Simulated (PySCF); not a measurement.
NICS in rings of unrelated molecules.

NICS = −σ at a ghost point: NICS(0) at the centroid of the ring atoms, NICS(1) 1 Å to either side along the normal of their mean plane, zz for the tensor component along that normal. Level: GIAO PBE0/pcSseg-2 (PySCF, non-relativistic, gas phase) on the PBE0-D3(BJ)/def2-TZVP geometries, one conformer each. Atom numbers follow the mapped SMILES.

Question: Order these rings by mean NICS(1)zz, lowest (most negative) first (ppm).
A. ring C2–C3–C4–C5–C6–C8 in `[CH3:1][c:2]1[cH:3][cH:4][cH:5][c:6]([CH3:7])[cH:8]1`
B. ring C5–C6–C7 in `[CH3:1][O:2][C:3](=[O:4])[CH:5]1[CH2:6][CH2:7]1`
C. ring C3–C4–C5–C6–C7–C8 in `[CH3:1][CH2:2][c:3]1[cH:4][cH:5][cH:6][cH:7][cH:8]1`

Answer: C (-29.0), A (-27.5), B (-25.6).

| SMILES | ring | NICS(0) | NICS(1) | NICS(1)zz | HOMA | rms pucker (Å) | ring atoms with four or more neighbours |
| --- | --- | --- | --- | --- | --- | --- | --- |
| CCc1ccccc1 | 6-membered carbocycle; formal bonds all aromatic | -8.4 | -10.0 | -29.0 | 1.00 | 0.00 | 0 |
| Cc1cccc(C)c1 | 6-membered carbocycle; formal bonds all aromatic | -8.1 | -9.6 | -27.5 | 1.00 | 0.00 | 0 |
| COC(=O)C1CC1 | 3-membered carbocycle; formal bonds all single | -46.0 | -9.0 | -25.6 | – | 0.00 | 3 |

NICS(0) gives another order. The isotropic NICS(1) gives the same order. HOMA uses Krygowski's 1993 parameters; it is left out where a ring has a four-coordinate atom, a triple bond, no multiple bond or a kind of bond without parameters. NICS(1) and NICS(1)zz are means over the two faces.

Time and hardware: 3 timed runs behind this (PBE0/pcSseg-2 NMR shielding; inputs of 15 to 18 atoms) took 71 s to 3.3 min of wall time each, on 1 to 2 threads of various AMD EPYC, Arm Neoverse and Intel Xeon processors. The machines were shared with other jobs, which can slow a run.
